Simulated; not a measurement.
Values are calculated unless marked as measured or tabulated.
Q: Species: Mt. Configuration: [Rn] 5f14 6d7 7s2 (a chosen configuration; the ground configuration is not known). Level of theory: Dirac Kohn-Sham, PBE, spin-unpolarised, spherical densities, finite nucleus; open shells fill j = l - 1/2 first; Fermi nuclear charge, rms radius 6.02 fm (estimated from 0.836 A^(1/3) + 0.57 fm) (a radial shooting solver on a logarithmic mesh with Libxc functionals). Some entries of the table are withheld. Estimate them.

orbital,occ.,eigenvalue (eV),r(max) (bohr),<1/r> (bohr^-1)
1s1/2,2,-177781.2,0.005677,173.6
2s1/2,2,-35635.89,0.03651,46.05
2p1/2,2,-34682.15,0.02424,(1)
2p3/2,4,-25386.23,0.03572,(2)
3s1/2,2,-9466.428,0.1047,16.25
3p1/2,2,-9001.903,0.09546,16.27
3p3/2,4,-6768.929,0.1178,11.30
3d3/2,4,-6038.173,0.08923,11.20
3d5/2,6,-5643.386,0.09476,10.41
4s1/2,2,-2654.481,0.2319,6.933
4p1/2,2,-2429.072,0.2262,6.852
4p3/2,4,-1800.192,0.2673,5.158
4d3/2,4,-1447.893,0.2533,4.990
4d5/2,6,-1343.354,0.2641,4.710
4f5/2,6,-880.1875,0.2168,4.492
4f7/2,8,-849.7984,0.2214,4.388
5s1/2,2,(3),0.4640,3.190
5p1/2,2,-564.3883,(4),3.086
5p3/2,4,-388.8011,(5),2.429
5d3/2,4,-244.2723,0.5690,2.221
5d5/2,6,-219.0293,0.5917,2.106
6s1/2,2,-110.5330,0.9349,1.386
6p1/2,2,-76.6881,0.9885,(6)
5f5/2,6,-51.4829,0.6492,(7)
5f7/2,8,-46.5722,0.6625,(8)
6p3/2,4,-43.3324,1.190,(9)
7s1/2,2,-7.9911,2.286,0.4716
6d3/2,4,-7.0461,1.488,0.6872
6d5/2,3,-4.8729,1.590,0.6254
7p1/2,0,-2.4438,2.847,0.3474

A: 
(1) 2p1/2 <1/r> (bohr^-1): 46.52
(2) 2p3/2 <1/r> (bohr^-1): 27.83
(3) 5s1/2 eigenvalue (eV): -663.3965
(4) 5p1/2 r(max) (bohr): 0.4693
(5) 5p3/2 r(max) (bohr): 0.5476
(6) 6p1/2 <1/r> (bohr^-1): 1.270
(7) 5f5/2 <1/r> (bohr^-1): 1.700
(8) 5f7/2 <1/r> (bohr^-1): 1.654
(9) 6p3/2 <1/r> (bohr^-1): 0.9829

Cost: the run behind this needed 0.22 s of wall time on one thread (processor not recorded).
